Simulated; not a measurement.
The numbers below are computed, except where a source is named.
Ionisation ladder of plutonium, from Pu XXIII to Pu XLIV. Each ion is in the ground configuration listed by NIST, and IE = E(next ion) - E(this ion). Code: a radial shooting solver on a logarithmic mesh with Libxc functionals. Model: scalar-relativistic Kohn-Sham, r2SCAN, spin-polarised, spherical densities, finite nucleus; open shells are filled with parallel spins first (spin-orbit coupling, left out, can overturn this in heavy ions); meta-GGA in the generalised Kohn-Sham scheme; Fermi nuclear charge, rms radius 5.8948 fm.

[
 {"species": "Pu XXIII", "configuration": "[Xe] 4f14 5d4", "E (hartree)": "-29379.1977", "IE, Delta-SCF (eV)": "573.00", "-e(HOMO) (eV)": "558.71", "HOMO": "5d up", "IE, NIST (eV)": "575", "kind": "theory", "error (eV)": "-2.0"},
 {"species": "Pu XXIV", "configuration": "[Xe] 4f14 5d3", "E (hartree)": "-29358.1401", "IE, Delta-SCF (eV)": "602.51", "-e(HOMO) (eV)": "588.10", "HOMO": "5d up", "IE, NIST (eV)": "605", "kind": "theory", "error (eV)": "-2.5"},
 {"species": "Pu XXV", "configuration": "[Xe] 4f14 5d2", "E (hartree)": "-29335.9981", "IE, Delta-SCF (eV)": "632.26", "-e(HOMO) (eV)": "617.76", "HOMO": "5d up", "IE, NIST (eV)": "637", "kind": "theory", "error (eV)": "-4.7"},
 {"species": "Pu XXVI", "configuration": "[Xe] 4f14 5d1", "E (hartree)": "-29312.7628", "IE, Delta-SCF (eV)": "662.02", "-e(HOMO) (eV)": "647.59", "HOMO": "5d up", "IE, NIST (eV)": "668", "kind": "theory", "error (eV)": "-6.0"},
 {"species": "Pu XXVII", "configuration": "[Xe] 4f14", "E (hartree)": "-29288.4339", "IE, Delta-SCF (eV)": "831.20", "-e(HOMO) (eV)": "815.67", "HOMO": "5p", "IE, NIST (eV)": "820", "kind": "theory", "error (eV)": "+11.2"},
 {"species": "Pu XXVIII", "configuration": "[Kr] 4d10 4f14 5s2 5p5", "E (hartree)": "-29257.8878", "IE, Delta-SCF (eV)": "863.28", "-e(HOMO) (eV)": "847.99", "HOMO": "5p down", "IE, NIST (eV)": "850", "kind": "theory", "error (eV)": "+13.3"},
 {"species": "Pu XXIX", "configuration": "[Kr] 4d10 4f14 5s2 5p4", "E (hartree)": "-29226.1630", "IE, Delta-SCF (eV)": "894.80", "-e(HOMO) (eV)": "879.81", "HOMO": "5p down", "IE, NIST (eV)": "890", "kind": "theory", "error (eV)": "+4.8"},
 {"species": "Pu XXX", "configuration": "[Kr] 4d10 4f14 5s2 5p3", "E (hartree)": "-29193.2796", "IE, Delta-SCF (eV)": "939.20", "-e(HOMO) (eV)": "923.23", "HOMO": "5p up", "IE, NIST (eV)": "930", "kind": "theory", "error (eV)": "+9.2"},
 {"species": "Pu XXXI", "configuration": "[Kr] 4d10 4f14 5s2 5p2", "E (hartree)": "-29158.7647", "IE, Delta-SCF (eV)": "972.24", "-e(HOMO) (eV)": "956.54", "HOMO": "5p up", "IE, NIST (eV)": "1030", "kind": "theory", "error (eV)": "-57.8"},
 {"species": "Pu XXXII", "configuration": "[Kr] 4d10 4f14 5s2 5p1", "E (hartree)": "-29123.0354", "IE, Delta-SCF (eV)": "1004.6", "-e(HOMO) (eV)": "989.29", "HOMO": "5p up", "IE, NIST (eV)": "1070", "kind": "theory", "error (eV)": "-65.4"},
 {"species": "Pu XXXIII", "configuration": "[Kr] 4d10 4f14 5s2", "E (hartree)": "-29086.1157", "IE, Delta-SCF (eV)": "1175.3", "-e(HOMO) (eV)": "1159.0", "HOMO": "5s", "IE, NIST (eV)": "1180", "kind": "theory", "error (eV)": "-4.7"},
 {"species": "Pu XXXIV", "configuration": "[Kr] 4d10 4f14 5s1", "E (hartree)": "-29042.9232", "IE, Delta-SCF (eV)": "1215.8", "-e(HOMO) (eV)": "1199.3", "HOMO": "5s up", "IE, NIST (eV)": "1220", "kind": "theory", "error (eV)": "-4.2"},
 {"species": "Pu XXXV", "configuration": "[Kr] 4d10 4f14", "E (hartree)": "-28998.2445", "IE, Delta-SCF (eV)": "1442.4", "-e(HOMO) (eV)": "1410.7", "HOMO": "4f", "IE, NIST (eV)": "1340", "kind": "theory", "error (eV)": "+102.4"},
 {"species": "Pu XXXVI", "configuration": "[Kr] 4d10 4f13", "E (hartree)": "-28945.2362", "IE, Delta-SCF (eV)": "1507.6", "-e(HOMO) (eV)": "1475.4", "HOMO": "4f down", "IE, NIST (eV)": "1420", "kind": "theory", "error (eV)": "+87.6"},
 {"species": "Pu XXXVII", "configuration": "[Kr] 4d10 4f12", "E (hartree)": "-28889.8327", "IE, Delta-SCF (eV)": "1573.7", "-e(HOMO) (eV)": "1541.1", "HOMO": "4f down", "IE, NIST (eV)": "1500", "kind": "theory", "error (eV)": "+73.7"},
 {"species": "Pu XXXVIII", "configuration": "[Kr] 4d10 4f11", "E (hartree)": "-28831.9995", "IE, Delta-SCF (eV)": "1640.8", "-e(HOMO) (eV)": "1607.7", "HOMO": "4f down", "IE, NIST (eV)": "1580", "kind": "theory", "error (eV)": "+60.8"},
 {"species": "Pu XXXIX", "configuration": "[Kr] 4d10 4f10", "E (hartree)": "-28771.7030", "IE, Delta-SCF (eV)": "1708.7", "-e(HOMO) (eV)": "1675.2", "HOMO": "4f down", "IE, NIST (eV)": "1660", "kind": "theory", "error (eV)": "+48.7"},
 {"species": "Pu XL", "configuration": "[Kr] 4d10 4f9", "E (hartree)": "-28708.9108", "IE, Delta-SCF (eV)": "1777.4", "-e(HOMO) (eV)": "1743.6", "HOMO": "4f down", "IE, NIST (eV)": "1740", "kind": "theory", "error (eV)": "+37.4"},
 {"species": "Pu XLI", "configuration": "[Kr] 4d10 4f8", "E (hartree)": "-28643.5919", "IE, Delta-SCF (eV)": "1847.0", "-e(HOMO) (eV)": "1812.8", "HOMO": "4f down", "IE, NIST (eV)": "1820", "kind": "theory", "error (eV)": "+27.0"},
 {"species": "Pu XLII", "configuration": "[Kr] 4d10 4f7", "E (hartree)": "-28575.7169", "IE, Delta-SCF (eV)": "1941.1", "-e(HOMO) (eV)": "1905.7", "HOMO": "4f up", "IE, NIST (eV)": "1890", "kind": "theory", "error (eV)": "+51.1"},
 {"species": "Pu XLIII", "configuration": "[Kr] 4d10 4f6", "E (hartree)": "-28504.3835", "IE, Delta-SCF (eV)": "2013.9", "-e(HOMO) (eV)": "1978.1", "HOMO": "4f up", "IE, NIST (eV)": "1990", "kind": "theory", "error (eV)": "+23.9"},
 {"species": "Pu XLIV", "configuration": "[Kr] 4d10 4f5", "E (hartree)": "-28430.3757", "IE, Delta-SCF (eV)": "2087.5", "-e(HOMO) (eV)": "2051.3", "HOMO": "4f up", "IE, NIST (eV)": "2070", "kind": "theory", "error (eV)": "+17.5"}
]

Reference values: NIST Atomic Spectra Database (exp. = measured, semi-emp. = semi-empirical, theory = theoretical value adopted there). The ionisation energy per charge of the ion left behind rises most, in proportion, at Pu XXVII ([Xe] 4f14), from 25.462 to 30.785 eV. Open shells are spherical and high-spin; term and fine-structure splittings are not resolved. Spin-orbit splitting is averaged out at the scalar-relativistic level.

Timing: 23 timed runs behind this took 0.18 to 0.27 s of wall time each (median 0.23 s), on one thread (processor not recorded).
